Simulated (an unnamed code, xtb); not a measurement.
PBE against CCSD(T) for [GaHF]+, multiplicity 1. Each level is taken at its own relaxed geometries (xtb for GFN1-xTB, GFN2-xTB; the unnamed code for the rest; where no basis is named, def2-TZVP; correlated levels with the program's default frozen cores; DFT functionals carry a dispersion term only where D3 is named; B3LYP without a tag has the VWN-RPA local term).

The structure compared is the lowest at CCSD(T) among those that both levels reach and that pass the checks made (modes over 15 cm⁻¹, clear bonding, no singlet with degenerate open orbitals and, where defined, T1 under 0.022 for singlets or 0.03 for open shells and <S²> within 0.1 of the pure value). Its geometry at CCSD(T):

```xyz
3

Ga     0.0520     0.0000    -0.0038
H      1.5625     0.0000    -0.1133
F     -1.6147     0.0000     0.1170
```
Charge +1, spin multiplicity 1.

```json
[
 {"quantity": "mean F–Ga bond (Å)", "GFN1-xTB": "1.657", "GFN2-xTB": "1.718", "B3LYP/6-31G*": "1.677", "HF": "1.657", "PBE": "1.688", "MP2": "1.670", "CCSD(T)": "1.671", "PBE − CCSD(T)": "+0.017"},
 {"quantity": "mean Ga–H bond (Å)", "GFN1-xTB": "1.487", "GFN2-xTB": "1.547", "B3LYP/6-31G*": "1.525", "HF": "1.513", "PBE": "1.523", "MP2": "1.504", "CCSD(T)": "1.514", "PBE − CCSD(T)": "+0.009"},
 {"quantity": "highest mode (cm⁻¹)", "GFN1-xTB": "2216", "GFN2-xTB": "1575", "B3LYP/6-31G*": "2085", "HF": "2250", "PBE": "2088", "MP2": "2222", "CCSD(T)": "2162", "PBE − CCSD(T)": "-74"},
 {"quantity": "harmonic zero-point energy (kcal/mol)", "GFN1-xTB": "4.92", "GFN2-xTB": "3.88", "B3LYP/6-31G*": "5.45", "HF": "5.87", "PBE": "5.43", "MP2": "5.76", "CCSD(T)": "5.62", "PBE − CCSD(T)": "-0.19"}
]
```

The ab initio and DFT runs are restricted. Only some starts were tried; other isomers or loose complexes may lie lower. Modes are matched by rank, not by symmetry. 

CCSD(T) is a level with limits of its own, so these are differences from it and not errors. Atoms up to krypton are treated without relativity. Differences are taken before rounding.
Bonds are judged by distance (1.2 times the sum of covalent radii, 1.32 for bridging hydrogen, 1.5 where pieces are held stiffly; atoms across a flat four-ring of two O, N, S or halogen bridges, and doubly bridged s-block atoms, are not joined).
